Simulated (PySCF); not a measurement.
# Vertical ionisation energy: calculation against experiment

Computed at ωB97X-D3(BJ)/ma-def2-SVP // PBE0-D3(BJ)/def2-SVP with PySCF (density fitting, grid level 2).

| molecule | computed / eV | measured / eV | difference |
| --- | --- | --- | --- |
| `CCN(CC)P1N(C)CCN1C` (C8H20N3P) | 7.69 | 7.50 | 0.19 |
| 1-vinylnaphthalene, `C=Cc1cccc2ccccc12` (C12H10) | 7.94 | 7.93 | 0.01 |
| dimethylphenylphosphine, `CP(C)c1ccccc1` (C8H11P) | 8.15 | 8.38 | -0.23 |
| `C[As](C)Cc1ccccc1` (C9H13As) | 8.47 | 8.45 | 0.02 |
| `O=C1OC(=O)c2ccccc21` (C8H4O3) | 10.59 | 10.25 | 0.34 |

Measured values: NIST Chemistry WebBook, evaluated or the median of agreeing entries (photoelectron band maxima). Mean signed difference 0.07 eV, mean absolute 0.16 eV, over these rows.

Problem. What do calculation and experiment give for hexamethyldisiloxane, `C[Si](C)(C)O[Si](C)(C)C` (C6H18OSi2)?

Solution. Computed 9.92 eV, measured 9.88 eV.

Cost: 6 timed runs behind this (inputs of 15 to 32 atoms) took 9.1 to 84 min of wall time each (median 27 min), on one thread of Arm Neoverse N1 or Arm Neoverse V1. The hosts were shared with other jobs, which can slow a run.
